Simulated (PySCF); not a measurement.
Series: closo-carboranes with the two carbons farthest apart. Gas-phase values, no solvent. Each species was relaxed from one start; no search for lower structures was made at this level.

These are CAM-B3LYP-D3(BJ)/def2-SVP // PBE0-D3(BJ)/def2-SVP (PySCF) values and carry that method's errors. All candidates: neutral, multiplicity 1. 

- HOMO = -10.08 eV
- HOMO–LUMO gap = 10.05 eV
- dipole moment = 0.00 D

**Question.** Which member has these values?
A. closo-1,10-C2B8H10
B. closo-1,5-C2B3H5
C. closo-1,12-C2B10H12

**Answer.** A, closo-1,10-C2B8H10. The others give closo-1,5-C2B3H5: -10.05 eV, 10.84 eV, 0.00 D; closo-1,12-C2B10H12: -10.29 eV, 11.34 eV, 0.00 D
